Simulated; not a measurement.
Level of theory: frozen-core CCSD(T)/cc-pVTZ // B3LYP-D3(BJ)/def2-TZVP.

Input:
```yaml
crystal:
  periodic: [false, false, false]
  atoms:
    - { symbol: F, position_ang: [-1.062155, -1.369309, -0.050477] }
    - { symbol: Ga, position_ang: [-0.000008, 0.000016, 0.000005] }
    - { symbol: F, position_ang: [1.715496, -0.23628, 0.083606] }
    - { symbol: F, position_ang: [-0.653334, 1.605574, -0.033136] }
basis:
  gaussian: { orbitals: cc-pVTZ }
correlation:
  method: ccsd_t
```

Output:

```
WARN dft: RAYON_NUM_THREADS=2 ignored (pool sized by the plan → 2); use --threads N
Functional definition: HF
862 factors; integrals over basis functions are off by at most 9.6e-4 eV
mean field evaluation 1: about -60455.9496 eV, gradient 4.8e1 eV
mean field evaluation 2: about -60456.0168 eV, gradient 4.8e1 eV
mean field evaluation 4: about -60459.4720 eV, gradient 1.5e0 eV
mean field evaluation 8: about -60459.4910 eV, gradient 1.2e-1 eV
mean field evaluation 16: about -60457.8935 eV, gradient 3.5e1 eV
mean field -60459.49107426 eV, -2221.8453160641 hartree, gradient 1.9e-6 eV, S^2 0.000000; 0 other end points of the search recorded, 0 dependent functions left out
12 core orbitals not correlated
reference -60459.49107426 eV, -2221.8453160641 hartree; 17, 17 occupied and 104, 104 virtual orbitals, 862 factors
second order -24.83104848 eV of doubles, -0.00000000 eV of singles
cycle   1  -23.90796357 eV  change    9.2e-1 eV  update   1.2e-1
cycle   2  -24.48716799 eV  change   -5.8e-1 eV  update   3.7e-2
cycle   3  -24.61362993 eV  change   -1.3e-1 eV  update   1.8e-2
cycle   4  -24.59475288 eV  change    1.9e-2 eV  update   4.6e-3
cycle   5  -24.58888087 eV  change    5.9e-3 eV  update   1.5e-3
cycle   6  -24.59015042 eV  change   -1.3e-3 eV  update   5.0e-4
cycle   7  -24.59007889 eV  change    7.2e-5 eV  update   1.4e-4
cycle   8  -24.58991663 eV  change    1.6e-4 eV  update   4.0e-5
cycle   9  -24.58993118 eV  change   -1.5e-5 eV  update   1.1e-5
perturbative correction -0.81642525 eV, -0.0300030745 hartree
Total energy: -60484.89743069 eV, -2222.7789824419 hartree
```

Cost: around 28 core-seconds (rough).
